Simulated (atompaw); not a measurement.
**PBE PAW (atompaw) dataset for erbium (Er), scalar-relativistic all-electron reference.**

| Quantity | Value |
| --- | --- |
| Element | Er |
| Generator | atompaw 4.2.0.5 |
| Type | PAW |
| Functional | PBE |
| Relativity | scalar-relativistic |
| Frozen core | [Kr] 4d10 |
| Valence charge | 22 |
| Reference configuration | 4f12 5s2 5p6 5d0 6s1.5 6p0.5 |
| Partial waves | 5s (bound): rc 1.85 bohr; 6s (bound): rc 2.95 bohr; 5p (bound): rc 1.60 bohr; 6p (bound): rc 2.95 bohr; 5d (bound, empty): rc 2.95 bohr; 5d channel at 0.45 Ry: rc 2.95 bohr; 4f (bound): rc 1.15 bohr; 4f channel at 2.15 Ry: rc 1.15 bohr |
| Local potential | bessel scheme, radius 2.65 bohr |
| Core correction | smooth core density matched at 2.70 bohr |
| Augmentation charge | besselshape compensation charge, radius 2.15 bohr; PAW radius 2.95 bohr; waves and projectors: custom polynom2 7 10 vanderbiltortho |

All-electron outer shells of the reference configuration (PBE, scalar-relativistic, ld1.x):

| shell | level (eV) | outermost node (bohr) | outermost maximum (bohr) |
| --- | --- | --- | --- |
| 4p | -315.32 | 0.27 | 0.49 |
| 4d | -166.12 | 0.25 | 0.51 |
| 5s | -52.66 | 0.60 | 1.11 |
| 5p | -27.18 | 0.65 | 1.28 |
| 6s | -4.28 | 1.52 | 3.34 |
| 4f | -3.91 | – | 0.51 |
| 6p | -1.48 | 1.86 | 4.68 |
| 5d | -1.46 | 0.73 | 2.08 |

(1) Is the overlap operator S = 1 + Σ q|β⟩⟨β| positive definite (Bessel basis up to 400 Ry)?

A Bessel basis up to 400 Ry misses an occupied level by 0.27 Ry, so cutoffs and ghosts were not judged.

Answers

(1) Yes: its lowest eigenvalue is 0.39 (s channel).

The atompaw run behind this took 16 s of wall time on one thread (processor not recorded).
